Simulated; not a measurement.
`BSB(O)Cl` + `CB(N)[SiH3]` → `CB(N)B(O)Cl` + `BS[SiH3]`  (redistribution)

Isolated molecules relaxed with PBE0-D4/def2-TZVP; ΔE leaves out vibrations. CBS: MP2 limit from def2 TZ/QZ plus the TZ coupled-cluster correction, frozen cores. DFT in def2-TZVPP. B3LYP here is the variant with VWN-RPA as its local correlation; programs differ in this. HSE06 is defined as in plane-wave codes. One conformer a species, not always the lowest.

**Question.** Is it downhill or uphill in electronic energy at CCSD(T)/CBS, and by how much? (An estimate is asked.)

**Answer.** The calculation gave: Downhill: ΔE = -13.0 kJ/mol.

**Question.** What do these levels give: revPBE-D4, B3LYP-D4, HSE06, HF/def2-SVP, MP2/def2-QZVPP, SCS-MP2/def2-QZVPP? (Estimate.)

**Answer.** The calculation gave: revPBE-D4 -3.7, B3LYP-D4 -9.8, HSE06 -6.9, HF/def2-SVP -9.4, MP2/def2-QZVPP -12.6, SCS-MP2/def2-QZVPP -14.6 kJ/mol.

**Question.** What do rigid-rotor, harmonic-oscillator terms from PBE0-D4/def2-TZVP frequencies (298.15 K, 1 bar) make of the CCSD(T)/CBS value? (An estimate is asked.)

**Answer.** Computed: ΔZPE = +1.6 kJ/mol, ΔH = -11.2 kJ/mol, ΔS = 6 J/(mol·K), ΔG = -13.1 kJ/mol. Modes under 50 cm⁻¹ make the entropy rough.

Largest T1 diagnostic among the species: 0.014.

At CCSD(T), def2-SVP lies +12.8 kJ/mol from the extrapolated value and def2-TZVPP +1.9 kJ/mol. Leaving LDA and LC-ωPBE aside and taking each functional with its dispersion term where it has one, the values, not all of them listed here, spread over 9.2 kJ/mol, from BHLYP-D4 to B97M-V. LDA lies +4.4 kJ/mol from PBE without D4. In def2-TZVPP, CCSD(T) changes the Hartree–Fock value by +6.5 kJ/mol (the triples alone add +1.5 kJ/mol) and MP2 changes it by +6.2 kJ/mol.

Wall-clock times of runs on species here (8 to 12 atoms): revPBE-D4/def2-TZVPP single point (4 runs), 1.9 to 4 s each; BHLYP-D4/def2-TZVPP single point (4 runs), 2.5 to 5.5 s each; B97M-V/def2-TZVPP single point (4 runs), 7 to 17 s each; CCSD(T)/def2-TZVPP single point (4 runs), 26 s to 12 min each. They ran on 2 to 4 threads of Arm Neoverse V1 or Intel Xeon Platinum 8488C (where recorded). Some hosts were shared with other jobs. The program was a development build.
